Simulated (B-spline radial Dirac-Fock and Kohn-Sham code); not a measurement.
Calculated with a radial finite-basis atomic code, using Dirac-Fock ΔSCF + Breit + QED. Correlation energy is missing from these numbers.

Q: An atom or ion in its tabulated ground configuration has these computed binding energies (the last is its least bound level). Which is it?

| level | binding energy (eV) |
| --- | --- |
| K | 107142.7 |
| M3 | 4303.5 |
| M5 | 3603.0 |
| N2 | 1493.5 |
| N7 | 678.7 |
| O3 | 508.7 |
| O4,5 | 411.3 |

A: Ac¹⁸⁺: Z = 89 with 71 electrons, [Xe] 4f14 5d3. The hydrogen-like estimate √(E/Ry) = 88.7 for the K level lies 0.3 below Z (screening lowers it, relativity raises it); the outermost level, at 411.3 eV, points to the charge.

Q: Identify the element and charge state from the binding energies below (tabulated ground configuration; the least bound level is included).

| level | binding energy (eV) |
| --- | --- |
| L1 | 3450.7 |
| M1 | 662.9 |
| M3 | 531.4 |
| M5 | 339.4 |
| N1 | 119.0 |
| N2 | 84.62 |
| N4,5 | 30.70 |

A: Rh²⁺: Z = 45 with 43 electrons, [Kr] 4d7.

Q: Identify the element and charge state from the binding energies below (tabulated ground configuration; the least bound level is included).

```
level  binding energy (eV)
   1s              13688.3
   2s               2000.7
2p1/2               1810.4
   3s                453.8
3p1/2                385.7
3p3/2                378.3
   3d                264.4
```

A: Br⁹⁺: Z = 35 with 26 electrons, [Ar] 3d8. The hydrogen-like estimate √(E/Ry) = 31.7 for the K level lies 3.3 below Z; the outermost level, at 264.4 eV, points to the charge.

Q: Identify the element and charge state from the binding energies below (tabulated ground configuration; the least bound level is included).

```
level  binding energy (eV)
    K             115838.5
   M1               5800.6
   N2               1523.0
   N6                631.2
   N7                620.4
   O1                559.7
   O5                323.2
```

A: U¹⁴⁺: Z = 92 with 78 electrons, [Xe] 4f14 5d10. The hydrogen-like estimate √(E/Ry) = 92.3 for the K level lies 0.3 above Z (screening lowers it, relativity raises it); the outermost level, at 323.2 eV, points to the charge.

Q: An atom or ion in its tabulated ground configuration has these computed binding energies (the last is its least bound level). Which is it?

| level | binding energy (eV) |
| --- | --- |
| 1s | 186500.4 |
| 2s | 44685.0 |
| 2p1/2 | 43705.5 |
| 2p3/2 | 34390.6 |
| 3s | 17456.6 |
| 3p1/2 | 17054.9 |
| 3p3/2 | 14533.4 |

A: Mt⁹¹⁺: Z = 109 with 18 electrons, [Ne] 3s2 3p6. The hydrogen-like estimate √(E/Ry) = 117.1 for the K level lies 8.1 above Z (screening lowers it, relativity raises it); the outermost level, at 14533.4 eV, points to the charge.
